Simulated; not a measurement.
`OB1BC1` + NH₃ → `NB1BC1` + H₂O  (ligand exchange at a B–O bond)

Calculated with an electronic-structure code (gas phase, PBE0-D4/def2-TZVP geometries, no zero-point term in ΔE). CBS: MP2 limit from def2 TZ/QZ plus the TZ coupled-cluster correction, frozen cores. This one scheme is used for every species. Functionals use def2-TZVPP. One conformer a species, not always the lowest.

(1) Is it downhill or uphill in electronic energy at CCSD(T)/CBS, and by how much? (An estimate is asked.)

(2) What do these levels give: PBE0-D4, ωB97M-V, BLYP, CAM-B3LYP, CCSD/def2-TZVPP, HF/def2-QZVPP? (Best estimate.)

Largest T1 diagnostic among the species: 0.013.

Results:

(1) Computed: Uphill: ΔE = +11.0 kJ/mol.

(2) Computed: PBE0-D4 10.8, ωB97M-V 13.7, BLYP 16.0, CAM-B3LYP 13.5, CCSD/def2-TZVPP 12.1, HF/def2-QZVPP 11.9 kJ/mol.

At CCSD(T), def2-SVP lies +9.6 kJ/mol from the extrapolated value and def2-TZVPP +2.5 kJ/mol. Leaving LDA and LC-ωPBE aside and taking each functional with its dispersion term where it has one, the values, not all of them listed here, spread over 8.5 kJ/mol, from PBE0-D4 to B97M-V. From BLYP to BHLYP (50 % exact exchange), in def2-TZVPP and without D4, ΔE moves by −3.4 kJ/mol.

Wall-clock times of runs on species here (3 to 9 atoms): CCSD(T)/def2-SVP single point (4 runs), 0.15 to 2.5 s each; PBE0-D4/def2-TZVP vibrational analysis (4 runs), 0.8 to 94 s each. They ran on 2 threads of various AMD EPYC and Arm Neoverse processors (where recorded). Some hosts were shared, and the program was a development build.
